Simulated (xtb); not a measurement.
Input for xtb:
```
$ xtb mol.xyz --gfn 1 --chrg 1 --uhf 2 --json

# file mol.xyz
15

C      0.67820005    -0.41699441     1.29444918
C      0.02857092    -0.02960167     0.02237235
C     -0.90329571    -1.12664449    -0.49435635
C      1.05588681     0.34741539    -1.04597549
N     -0.80498467     1.17133937     0.27104294
H      0.13254030    -0.98583015     2.02430752
H      1.56583299     0.09255802     1.62075569
H     -1.63236915    -1.39634447     0.26643342
H     -1.43433206    -0.77216324    -1.37336694
H     -0.33024515    -2.01216935    -0.75474050
H      0.54531946     0.71729722    -1.93074925
H      1.72006284     1.12597566    -0.67746316
H      1.65311761    -0.51991661    -1.31316773
H     -1.51135369     0.97099308     0.97128310
H     -0.22985286     1.93517531     0.61046915
```

Task: What does this run give for the total energy, Mulliken partial charges in atom order?

Result: 
```json
{
  "total_energy": "-16.439085 Ha",
  "partial_charges_in_atom_order": "C1 -0.03, C2 0.18, C3 -0.09, C4 -0.09, N5 -0.25, H6 0.10, H7 0.10, H8 0.08, H9 0.10, H10 0.09, H11 0.10, H12 0.08, H13 0.09, H14 0.27, H15 0.27"
}
```
